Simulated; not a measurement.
Two isomers of C3H10B2: A = `BCCBC`, B = `BCB(C)C`.

Computed with an electronic-structure code on PBE0-D4/def2-TZVP structures; ΔE is electronic, products minus reactants. CBS: MP2 limit from def2 TZ/QZ plus the TZ coupled-cluster correction, frozen cores. DFT in def2-TZVPP. B3LYP here is the variant with VWN-RPA as its local correlation; programs differ in this. Each species was taken in one conformer, which may not be the lowest.

(1) Which is lower in electronic energy at CCSD(T)/CBS, and by how much? (Estimate.)

(2) Give E(B) − E(A) in kJ/mol with ωB97M-V, B3LYP-D4, CCSD/def2-TZVPP, HF/def2-TZVPP, CCSD(T)/def2-TZVPP, B3LYP, PBE-D4. (An estimate is asked.)

Largest T1 diagnostic: 0.011.

Results:

(1) Computed: B, by 80.5 kJ/mol.

(2) The calculation gave: ωB97M-V -82.7, B3LYP-D4 -82.5, CCSD/def2-TZVPP -79.8, HF/def2-TZVPP -75.0, CCSD(T)/def2-TZVPP -80.6, B3LYP -80.8, PBE-D4 -83.9. None reverses the order clearly.

In def2-TZVPP, CCSD(T) changes the Hartree–Fock value by −5.7 kJ/mol (the triples alone add −0.8 kJ/mol) and MP2 changes it by −7.2 kJ/mol.

Wall-clock times of runs on species here (15 atoms): PBE-D4/def2-TZVPP single point (2 runs), 3 to 3.1 s each; CCSD(T)/def2-TZVPP single point (2 runs), 14 to 15 min each. They ran on 4 threads of Arm Neoverse V1. The hosts were shared, so the times are rough. The program was a development build.
